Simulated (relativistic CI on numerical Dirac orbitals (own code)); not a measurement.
## Sensitivity of the levels of Pa XXIX to α and to the nuclear radius

Method of calculation: Dirac-Coulomb-Breit CI, separate exchange-only KLI orbitals for each configuration, derivatives by finite differences, unscaled Slater integrals, QED left out (own radial code, finite nucleus).

Configurations in the expansion (outside the closed core [Kr] 4d10): 4f14 5s2 5p, 4f14 5s 5p2, 4f14 5s2 5d, 4f14 5p3, 4f14 5s 5p 5d, 4f14 5s2 5f, 4f12 5s2 5p3, 4f14 5p 5d2. Levels of other configurations are missing.

With x = (α/α₀)² − 1 an excitation energy changes as ω = ω₀ + qx; K = 2q/ω₀ is the relative enhancement. Terms are leading LS components, so labels can repeat. The field-shift factor is F = δν/δ⟨r²⟩ for the transition from the lowest level.

Lowest level 4f14 5s2 5p 2P°_1/2.

| Level | ω₀ (cm⁻¹) | q (cm⁻¹) | K | F (GHz/fm²) |
| --- | --- | --- | --- | --- |
| 4f14 5s2 5p 2P°_3/2 | 526197 | 733100 | 2.79 | -352 |
| 4f14 5s 5p2 4P_1/2 | 530808 | 133500 | 0.503 | -2740 |
| 4f14 5s 5p2 4P_3/2 | 985528 | 850400 | 1.73 | -3060 |
| 4f14 5s 5p2 2D_5/2 | 1032802 | 855600 | 1.66 | -3040 |
| 4f14 5s 5p2 2D_3/2 | 1097675 | 849400 | 1.55 | -2960 |
| 4f14 5s 5p2 2P_1/2 | 1111241 | 835900 | 1.5 | -3030 |
| 4f14 5s2 5d 2D_3/2 | 1402991 | 777200 | 1.11 | -427 |
| 4f14 5s2 5d 2D_5/2 | 1472312 | 1.077e+06 | 1.46 | -1200 |
| 4f14 5s 5p2 4P_5/2 | 1570526 | 1.366e+06 | 1.74 | -2510 |
| 4f14 5p3 2P°_3/2 | 1618398 | 976600 | 1.21 | -5660 |
| 4f14 5s 5p2 2S_1/2 | 1635934 | 1.572e+06 | 1.92 | -3380 |
| 4f14 5s 5p2 2P_3/2 | 1657546 | 1.55e+06 | 1.87 | -3290 |
| 4f14 5s 5p 5d 4F°_3/2 | 1812802 | 892800 | 0.985 | -3070 |
| 4f14 5s 5p 5d 4F°_5/2 | 1850619 | 911100 | 0.985 | -3080 |
| 4f14 5s 5p 5d 4D°_1/2 | 1917219 | 898100 | 0.937 | -3050 |
| 4f14 5s 5p 5d 4D°_3/2 | 1919677 | 907800 | 0.946 | -3090 |
| 4f14 5s 5p 5d 4P°_5/2 | 1948365 | 997600 | 1.02 | -3080 |
| 4f14 5s 5p 5d 4F°_7/2 | 1978090 | 1.009e+06 | 1.02 | -3040 |
| 4f14 5s 5p 5d 2F°_5/2 | 2003162 | 1.046e+06 | 1.04 | -3270 |
| 4f14 5s 5p 5d 2D°_3/2 | 2005756 | 1.12e+06 | 1.12 | -3660 |
| 4f14 5p3 2D°_5/2 | 2143619 | 1.624e+06 | 1.52 | -5620 |
| 4f14 5p3 2D°_3/2 | 2145733 | 1.564e+06 | 1.46 | -5530 |
| 4f14 5p3 2P°_1/2 | 2170545 | 1.699e+06 | 1.57 | -5980 |

At this charge energies of transitions that change n are usually good to better than 1 %, and those within a shell (Δn = 0) to a few per cent.
